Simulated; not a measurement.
Question: Charge is removed step by step from the 2s1/2 level of C, starting from [He] 2s2 2p2. Calculated with a radial shooting solver on a logarithmic mesh with Libxc functionals: Dirac Kohn-Sham, LDA (Slater exchange, Perdew-Wang correlation), spin-unpolarised, spherical densities, finite nucleus; open shells fill j = l - 1/2 first; Fermi nuclear charge, rms radius 2.4702 fm. At the starting occupation the eigenvalue is -13.635 eV. Estimate the energy to remove one whole electron from this level, the eigenvalue at the end, and how far E(n) bends from a straight line.

Answer: Delta-SCF 19.474 eV; final eigenvalue -25.689 eV; the deviation from the straight line is -1.510 eV at 0.5 electron removed, the largest on the grid computed. Slater's transition state (half an electron removed) gives 19.381 eV. Integrating minus the eigenvalue over the occupation (Janak's theorem) gives 19.474 eV. The mean slope of the eigenvalue, de/dn, is 12.1 eV per electron.

Timing: 9 timed runs behind this took 0.05 s of wall time each, on one thread (processor not recorded).
